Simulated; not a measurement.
Reactions of CH$_{6}$F$_{2}$Si$_{2}$ (`C[Si](F)(F)[SiH3]`).

Computed with an electronic-structure code on PBE0-D4/def2-TZVP structures; ΔE is electronic, products minus reactants. CCSD(T)/CBS is the MP2 limit (def2-TZVPP, def2-QZVPP) plus CCSD(T) − MP2 in def2-TZVPP, frozen cores. This one scheme is used for every species. For Ga outer-core shells are correlated without core-valence functions, which leaves a few kJ/mol of doubt a bond. Scalar relativity is left out up to krypton. One conformer a species, not always the lowest.

Problem. Order these by ΔE at CCSD(T)/CBS, lowest first. (Best estimate.)
A. `C[Si](F)(F)[SiH3]` + `NCCO` → `N[Si](F)(F)[SiH3]` + `CCCO`
B. `C[Si](F)(F)[SiH3]` + `[OH][GaH2]` → `[SiH3][O][GaH2]` + `C[SiH](F)F`
C. `C[Si](F)(F)[SiH3]` + `N=C(O)S` → `C[Si](F)([SiH3])S` + `N=C(O)F`
D. `C[Si](F)(F)[SiH3]` + `O=C=NB(F)F` → `C[Si](F)(F)N=C=O` + `FB(F)[SiH3]`
E. `C[Si](F)(F)[SiH3]` + CH₄ → `C[Si](C)(F)F` + SiH₄
F. `C[Si](F)(F)[SiH3]` + `[AlH2][SiH2]S` → `F[SiH](F)[SiH3]` + `[CH3][AlH][SiH2]S`

Solution. B (-112.4 kJ/mol), A (-92.4 kJ/mol), E (-19.7 kJ/mol), D (-6.1 kJ/mol), F (+11.8 kJ/mol), C (+92.6 kJ/mol).

Largest T1 diagnostic: 0.016, for `O=C=NB(F)F`.

Wall-clock times of runs on species here (5 to 12 atoms): PBE0-D4/def2-TZVPP single point (19 runs), 0.25 to 7.5 s each; PBE0-D4/def2-TZVP vibrational analysis (17 runs), 1.7 s to 4.9 min each. They ran on 2 to 4 threads of various AMD EPYC and Arm Neoverse processors (where recorded). Some hosts were shared with other jobs. The program was a development build.
